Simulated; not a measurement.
The numbers below are computed, except where a source is named.
Valence configurations of neutral lawrencium (all share [Rn]). Level of theory: scalar-relativistic Kohn-Sham, PBEsol, spin-polarised, spherical densities, point nucleus; open shells are filled with parallel spins first (spin-orbit coupling, left out, can overturn this in heavy ions) (a radial shooting solver on a logarithmic mesh with Libxc functionals). Energies are relative to 5f14 7s2 7p1; eigenvalues in eV for spin up.

| valence | E (eV) | moment (Bohr magnetons) | e(5f) | e(6d) | e(7p) | e(7s) |
|---|---|---|---|---|---|---|
| 5f14 6d1 7s2 | -0.618 | 1 | -11.648 | -1.502 | - | -5.425 |
| 5f14 7s2 7p1 | 0.000 | 1 | -14.293 | - | -2.117 | -6.743 |
| 5f14 6d1 7s1.5 7p0.5 | 1.153 | 2 | -12.528 | -2.290 | -1.737 | -6.186 |
| 5f14 6d0.5 7s1.5 7p1 | 1.512 | 2 | -13.800 | -3.035 | -2.154 | -6.806 |
| 5f14 7s1.5 7p1.5 | 2.044 | 2 | -15.153 | - | -2.562 | -7.430 |
| 5f14 6d1 7s1 7p1 | 2.773 | 3 | -13.303 | -2.978 | -2.147 | -6.836 |
| 5f13.5 7s2 7p1.5 | 6.961 | 2 | -18.565 | - | -2.671 | -7.886 |
| 5f14 7p3 | 9.166 | 3 | -17.675 | - | -3.524 | - |
| 5f13 7s2 7p2 | 15.645 | 3 | -22.893 | - | -3.187 | -8.982 |
| 5f12 6d2 7s2 7p1 | 29.269 | 5 | -25.240 | -5.825 | -2.415 | -8.253 |

NIST lists [Rn] 5f14 7s2 7p1 as the ground configuration; this level of theory puts 5f14 6d1 7s2 lower, by 0.618 eV. The energies are those of spherical high-spin densities, not of single terms.

Time and hardware: 10 timed runs behind this needed 0.26 to 0.3 s of wall time each (median 0.28 s), on one thread (processor not recorded).
